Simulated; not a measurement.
Values are calculated unless marked as measured or tabulated.
All-electron atom: the scandium ion Sc+ in [Ne] 3s2 3p4 3d1 4s1 4d2 (not the ground configuration). Level of theory: scalar-relativistic Kohn-Sham, r2SCAN, spin-polarised, spherical densities, finite nucleus; open shells are filled with parallel spins first; meta-GGA in the generalised Kohn-Sham scheme; Fermi nuclear charge, rms radius 3.5459 fm (a radial shooting solver on a logarithmic mesh with Libxc functionals).

Local quantities along the radius. ELF = 1/(1 + alpha^2) is the electron localisation function; alpha = (tau - tau_W)/tau_unif compares the Pauli kinetic energy density with that of the uniform gas (summed over spins). tau is taken from the large components.

r (bohr)	ELF	alpha
0.004741	1.000	0.01457
0.005475	1.000	0.01510
0.006273	1.000	0.01573
0.007187	1.000	0.01651
0.0083	1.000	0.01754
0.009509	1.000	0.01875
0.01089	1.000	0.02027
0.01248	1.000	0.02218
0.01441	0.999	0.02477
0.01651	0.999	0.02795
0.01892	0.999	0.03213
0.02185	0.999	0.03808
0.02503	0.998	0.04581
0.02868	0.997	0.05662
0.03286	0.995	0.07213
0.03795	0.991	0.09669
0.04348	0.983	0.1324
0.04981	0.966	0.1885
0.05753	0.925	0.2852
0.06591	0.841	0.4351
0.07551	0.689	0.6719
0.08651	0.492	1.015
0.09991	0.326	1.438
0.1145	0.258	1.697
0.1311	0.273	1.631
0.1514	0.380	1.278
0.1735	0.543	0.9174
0.1988	0.696	0.6601
0.2278	0.795	0.5082
0.263	0.843	0.4309
0.3013	0.850	0.4209
0.3452	0.808	0.4873
0.3987	0.655	0.7265
0.4568	0.366	1.315
0.5233	0.161	2.285
0.5996	0.135	2.531
0.6925	0.296	1.543
0.7933	0.597	0.8223
0.9089	0.775	0.5387
1.05	0.817	0.4726
1.203	0.778	0.5334
1.378	0.645	0.7414
1.579	0.386	1.262
1.823	0.151	2.373
2.089	0.097	3.052
2.393	0.153	2.355
2.763	0.269	1.648
3.166	0.309	1.496
3.627	0.290	1.565
4.156	0.253	1.720
4.799	0.205	1.967
5.499	0.153	2.353
6.3	0.098	3.042
7.275	0.047	4.504
8.335	0.017	7.520
9.55	0.005	14.72
10.94	0.001	34.33
12.64	0.000	103.7

On this mesh the ELF has minima near r = 0.11, 0.60, 2.1 bohr, which separate the shells, and maxima near 0.30 (0.85), 1.0 (0.82), 3.2 (0.31).

Run time: the run behind this took 0.19 s (wall time) on one thread (processor not recorded).
